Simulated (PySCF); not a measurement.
**Ionisation energy of Cf⁵²⁺ by level of theory**

Cf⁵²⁺ [Kr] 4d10 → Cf⁵³⁺ [Kr] 4d9 [4d3/2^4 4d5/2^5, M_J = 5/2], as a difference of total energies. Computed with PySCF 2.14 in an even-tempered Gaussian basis (16 s from 8 bohr⁻², ratio 2.8; 14 p from 10 bohr⁻², ratio 2.8; 9 d from 10 bohr⁻², ratio 2.8; 3 f from 46 bohr⁻², ratio 3), with the two-component X2C-1e Hamiltonian. Correlated levels: [Ar] 3d10 frozen; the 88 highest virtual spinors dropped. "Screened" scales the spin-orbit matrix elements by Boettger's factors to mimic the two-electron term; Breit and QED terms are absent.

```tsv
method	ionisation energy (eV)
GHF (spin-free)	3217.4
GMP2 (spin-free)	3217.8
GHF (screened spin-orbit)	3184.6
GMP2 (screened spin-orbit)	3185.1
```

Breit and QED terms and the two-electron picture change are absent.

The spin-free rows lack the spin-orbit shift.

For comparison: 3186 ± 4 eV (theoretical estimate listed by NIST; NIST Atomic Spectra Database, ionization energies).
